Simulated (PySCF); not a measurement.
**15N chemical shifts**

Relativity neglected, one computed conformer, no solvent model, averaged over atoms made equivalent by symmetry, fast rotation or ring inversion. GIAO PBE0/pcSseg-1 shieldings; geometry: GFN2-xTB; PySCF 2.14.

Shieldings were converted by a linear fit to measured shifts: 15N: δ = -148.07 − 0.921σ (rms 6.3 ppm, 71 shifts vs CH3NO2, solution or neat liquid). A few per cent of atoms miss by over 2 rms, more outside the fitted compound classes.

Give the 15N shifts of `C=C[Si@@H](CC#N)[SiH2]N`, `N#C/C([SiH3])=C(/C[SiH3])[SiH2]F`, `CN[SiH2][SiH2]c1ccccn1`, `[SiH3]Cc1cncn1[SiH3]`, `CO[C@@H](C#N)[SiH2]C=C=O`, `CC#C[SiH2]NCC[SiH2]C#N`, `C[SiH2]/C=C(\C#N)OC=O`, `C=Cc1nocc1O[SiH3]`, `C[C@@H]1[SiH2]Oc2conc21`, `C/C=C(/C#N)O[SiH2]C=O`, `C=NC1=CCOC(=O)[SiH2]1`.

Answers


```json
{"compound": "[CH2:1]=[CH:2][Si@@H:3]([CH2:4][C:5]#[N:6])[SiH2:7][NH2:8]", "environment": "N6: nitrile nitrogen", "δ (ppm)": "-125.4"}
{"compound": "[CH2:1]=[CH:2][Si@@H:3]([CH2:4][C:5]#[N:6])[SiH2:7][NH2:8]", "environment": "N8: nitrogen bonded to Si, 2 H", "δ (ppm)": "-396.6"}
{"compound": "N#C/C([SiH3])=C(/C[SiH3])[SiH2]F", "environment": "nitrile nitrogen", "δ (ppm)": "-95.0"}
{"compound": "[CH3:1][NH:2][SiH2:3][SiH2:4][c:5]1[cH:6][cH:7][cH:8][cH:9][n:10]1", "environment": "N10: pyridine-type ring nitrogen", "δ (ppm)": "-48.3"}
{"compound": "[CH3:1][NH:2][SiH2:3][SiH2:4][c:5]1[cH:6][cH:7][cH:8][cH:9][n:10]1", "environment": "N2: nitrogen bonded to C, Si, H", "δ (ppm)": "-384.7"}
{"compound": "[SiH3:1][CH2:2][c:3]1[cH:4][n:5][cH:6][n:7]1[SiH3:8]", "environment": "N5: pyridine-type nitrogen of an azole", "δ (ppm)": "-104.4"}
{"compound": "[SiH3:1][CH2:2][c:3]1[cH:4][n:5][cH:6][n:7]1[SiH3:8]", "environment": "N7: pyrrole-type ring nitrogen", "δ (ppm)": "-234.5"}
{"compound": "CO[C@@H](C#N)[SiH2]C=C=O", "environment": "nitrile nitrogen", "δ (ppm)": "-103.2"}
{"compound": "[CH3:1][C:2]#[C:3][SiH2:4][NH:5][CH2:6][CH2:7][SiH2:8][C:9]#[N:10]", "environment": "N10: nitrile nitrogen", "δ (ppm)": "-59.9"}
{"compound": "[CH3:1][C:2]#[C:3][SiH2:4][NH:5][CH2:6][CH2:7][SiH2:8][C:9]#[N:10]", "environment": "N5: nitrogen bonded to C, Si, H", "δ (ppm)": "-353.6"}
{"compound": "C[SiH2]/C=C(\\C#N)OC=O", "environment": "nitrile nitrogen", "δ (ppm)": "-80.9"}
{"compound": "C=Cc1nocc1O[SiH3]", "environment": "pyridine-type nitrogen of an azole", "δ (ppm)": "-14.7"}
{"compound": "C[C@@H]1[SiH2]Oc2conc21", "environment": "pyridine-type nitrogen of an azole", "δ (ppm)": "-17.7"}
{"compound": "C/C=C(/C#N)O[SiH2]C=O", "environment": "nitrile nitrogen", "δ (ppm)": "-100.4"}
{"compound": "C=NC1=CCOC(=O)[SiH2]1", "environment": "imine nitrogen", "δ (ppm)": "-10.9"}
```

Timing: 11 timed runs behind this (PBE0/pcSseg-1 NMR shielding; inputs of 16 to 22 atoms) took 30 to 89 s of wall time each (median 62 s), on one thread of various Arm Neoverse and Intel Xeon processors. The hosts were shared with other jobs.
